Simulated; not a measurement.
Results of a calculation; reference values are marked as such.
Es-, configuration [Rn] 5f12 7s2. Level of theory: scalar-relativistic Kohn-Sham, PBE, spin-polarised, spherical densities, finite nucleus; open shells are filled with parallel spins first (spin-orbit coupling, left out, can overturn this in heavy ions); Fermi nuclear charge, rms radius 5.85 fm (estimated from 0.836 A^(1/3) + 0.57 fm); hard spherical wall at 15 bohr (a radial shooting solver on a logarithmic mesh with Libxc functionals).

Radial electron density D(r) = 4 pi r^2 rho(r):

```
   r/bohr * D(r) (the largest magnitude, 198, reaches the edge; | marks zero)
0.0007031 |     *
0.0008251 |      *
0.0009761 |        *
 0.001145 |          *
 0.001355 |            *
  0.00159 |              *
 0.001866 |                 *
 0.002207 |                    *
  0.00259 |                        *
 0.003064 |                           *
 0.003596 |                               *
 0.004254 |                                  *
 0.004992 |                                     *
 0.005858 |                                       *
  0.00693 |                                        *
 0.008132 |                                        *
  0.00962 |                                      *
  0.01129 |                                     *
  0.01335 |                                   *
  0.01567 |                                  *
  0.01839 |                                    *
  0.02175 |                                        *
  0.02553 |                                             *
   0.0302 |                                                   *
  0.03544 |                                                      *
  0.04192 |                                                      *
   0.0492 |                                                  *
  0.05773 |                                             *
  0.06829 |                                           *
  0.08014 |                                              *
   0.0948 |                                                   *
   0.1113 |                                                     *
   0.1316 |                                               *
   0.1544 |                                       *
   0.1812 |                                  *
   0.2144 |                                    *
   0.2516 |                                       *
   0.2976 |                                    *
   0.3493 |                           *
   0.4131 |                  *
   0.4848 |              *
    0.569 |             *
    0.673 |            *
   0.7898 |          *
   0.9343 |       *
    1.096 |     *
    1.297 |   *
    1.522 |  *
    1.786 | *
    2.113 |*
    2.479 |*
    2.933 *
    3.442 *
    4.072 *
    4.778 *
    5.607 *
    6.633 *
    7.784 *
    9.208 *
    10.81 *
    12.78 *
```

D(r) has 4 maxima, at r = 0.00733, 0.0381, 0.108, 0.260 bohr, and minima at 0.0153, 0.0672, 0.187 bohr, inside which lie 1.81, 10.75, 30.26 electrons.

The calculation behind this took 4.6 s of wall time on one thread (processor not recorded).
